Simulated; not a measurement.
A set of 12 reactions (substitution), with CCSD(T)/CBS values in kJ/mol:

```tsv
reaction	ΔE
`CCCCCCCC` + `[CH3][Al]([NH2])[Cl]` → `C[NH][Al]([CH3])[Cl]` + `CCCCCCC`	43.9
`C[CH2][Mg][CH3]` + `C[NH][AlH2]` → `CC[N](C)[AlH2]` + `[CH3][MgH]`	35.6
`C[Si](O)(F)[TeH]` + `[CH3][GeH2][SH]` → `C[S][GeH2][CH3]` + `O[SiH](F)[TeH]`	70.8
`B/C=C(/O)F` + HBr → `O/C(F)=C\Br` + BH₃	117.7
`CCCC(C)C` + `[OH][Ga]([F])[Cl]` → `CC[O][Ga]([F])[Cl]` + `CC(C)C`	42.4
`C=C[SiH2][AsH2]` + `B[SeH]` → `B[Se]C=C` + `[SiH3][AsH2]`	33.6
`C=CCCS` + `C#CO` → `C#COCCS` + `C=C`	38.0
`CO[SiH2]S[SiH2]Cl` + `N[SiH](O)S` → `CS[SiH](N)O` + `O[SiH2]S[SiH2]Cl`	-46.1
`C[Si](O)(Cl)Br` + `[NH2][Ge][SH]` → `C[S][Ge][NH2]` + `O[SiH](Cl)Br`	74.3
`C=CBC=C` + `C=CCS` → `C=CCSC=C` + `BC=C`	51.7
`CC(Br)(Br)Br` + H–F → `FC(Br)(Br)Br` + CH₄	69.9
`N=C(O)S` + HI → `N=C(S)I` + H₂O	17.8
```

Program: an electronic-structure code. Geometries: PBE0-D4/def2-TZVP. ΔE: electronic, gas phase. CCSD(T)/CBS adds triple-zeta CCSD(T) − MP2 to the extrapolated MP2 energy (def2 sets, frozen cores). This one scheme is used for every species. Double bonds are as drawn, so ΔE can hold a change between cis and trans. DFT in def2-TZVPP. B3LYP here is the variant with VWN-RPA as its local correlation; programs differ in this. Elements past krypton have def2 core potentials. For As, Br, Ga, Ge, I, Mg, Se, Te outer-core shells are correlated without core-valence functions, which leaves a few kJ/mol of doubt a bond. Scalar relativity is left out up to krypton. Each species was taken in one conformer, which may not be the lowest.

(1) Give the mean, mean absolute and largest difference (level minus CCSD(T)/CBS, kJ/mol) for: PBE-D4, r2SCAN-D4, PBE0-D4, B3LYP-D4, ωB97X-V, ωB97M-V, B2PLYP, B3LYP, HF/def2-TZVPP, MP2/def2-TZVPP, CCSD/def2-TZVPP, CCSD(T)/def2-TZVPP, HF/def2-QZVPP, MP2/CBS(def2). (An estimate is asked.)

The largest T1 diagnostic in the set is 0.014, for `N=C(O)S` (customary mark 0.02).

CCSD(T)/CBS is a level of theory with its own doubt, and the functionals carry their triple-zeta basis error, so these figures describe this set and don't rank the functionals.

Answers

(1) The program gave:
| level | mean | mean absolute | largest |
| --- | --- | --- | --- |
| PBE-D4 | -4.0 | 7.1 | -29.4 |
| r2SCAN-D4 | -1.7 | 7.8 | -30.7 |
| PBE0-D4 | -1.0 | 5.7 | -18.3 |
| B3LYP-D4 | -3.3 | 7.0 | -25.8 |
| ωB97X-V | -1.9 | 6.9 | 23.2 |
| ωB97M-V | 0.0 | 6.0 | -21.3 |
| B2PLYP | -2.1 | 5.8 | -20.6 |
| B3LYP | -3.3 | 9.8 | -36.0 |
| HF/def2-TZVPP | -0.2 | 12.0 | 41.2 |
| MP2/def2-TZVPP | 0.5 | 3.0 | 9.0 |
| CCSD/def2-TZVPP | 1.0 | 4.3 | 16.0 |
| CCSD(T)/def2-TZVPP | -0.1 | 3.4 | 10.5 |
| HF/def2-QZVPP | -0.3 | 11.9 | 39.5 |
| MP2/CBS(def2) | 0.6 | 4.8 | 13.6 |

Wall times of runs on species here (2 to 26 atoms): PBE-D4/def2-TZVPP single point (48 runs), 0.2 to 13 s each on 2 to 6 threads, plus one NVIDIA H100 GPU for 6 of the runs; B97M-V/def2-TZVPP single point (36 runs), 0.45 to 25 s each on 2 to 6 threads, plus one NVIDIA H100 GPU for 3 of the runs; wB97M-V/def2-TZVPP single point (48 runs), 0.55 to 46 s each on 2 to 6 threads, plus one NVIDIA H100 GPU for 6 of the runs; PBE0-D4/def2-TZVP vibrational analysis (34 runs), 0.8 s to 5.3 min each on 2 to 4 threads, plus one NVIDIA H100 GPU for 2 of the runs. They ran on various AMD EPYC, Arm Neoverse and Intel Xeon processors (where recorded). Some hosts and some GPUs were shared, and the program was a development build.
